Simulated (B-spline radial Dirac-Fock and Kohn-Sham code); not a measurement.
## Binding energies of Ac⁸³⁺

System: actinium as Ac⁸³⁺, 1s2 2s2 2p2; nuclear rms radius 5.6697 fm (A = 227).

Input file task.json (cfg lists n, l and occupation; rrms is the nuclear radius in fm):

```json
{"items": [{
  "Z": 89,
  "q": 83,
  "cfg": [[1, 0, 2], [2, 0, 2], [2, 1, 2]],
  "A": 227,
  "rrms": 5.6697,
  "do": ["binding"]
}]}
```

Command: `python xray_run.py task.json out`

Method: relaxed Dirac-Fock hole states (ΔSCF) with Breit and QED corrections and a finite nucleus. Computed with a radial atomic solver. The model has no electron correlation. Energies are counted from the vacuum level.

All terms are in eV, carry their sign (relaxation lowers the binding energy) and add up to the binding energy; ⟨r⟩ is the mean radius of the orbital in the initial state.

```
subshell  −ε (Koopmans)  relaxation    Breit  self-energy  vacuum polarisation  binding energy  ⟨r⟩ (bohr)
       K       118027.9      -13.70  -352.99      -302.14                71.84        117431.0       0.014
      L1        29124.1       -1.30   -41.54       -51.85                11.74         29041.1       0.058
    L2,3        26426.7       -1.44   -40.78        -5.70                 0.36         26379.1       0.056
```

For the deepest level, K (1s), the Breit terms make up -0.301 % of the binding energy, QED -0.196 % and orbital relaxation -0.012 %.

Going to the tabulated ground configuration of the next ion removes an electron from L2,3 (2p), computed at 26379.1 eV. NIST lists 28610 ± 190 eV as the ionisation energy of this species (theoretical), +2230.85 eV from the computed value. Where a p, d or f shell is open in either ion the computed value averages over both j values and all terms, while the table refers to the lowest levels; that difference holds spin-orbit splitting (largest in heavy or highly charged ions), term energies where several electrons share open shells, and correlation, and it can reach 10 % or more.
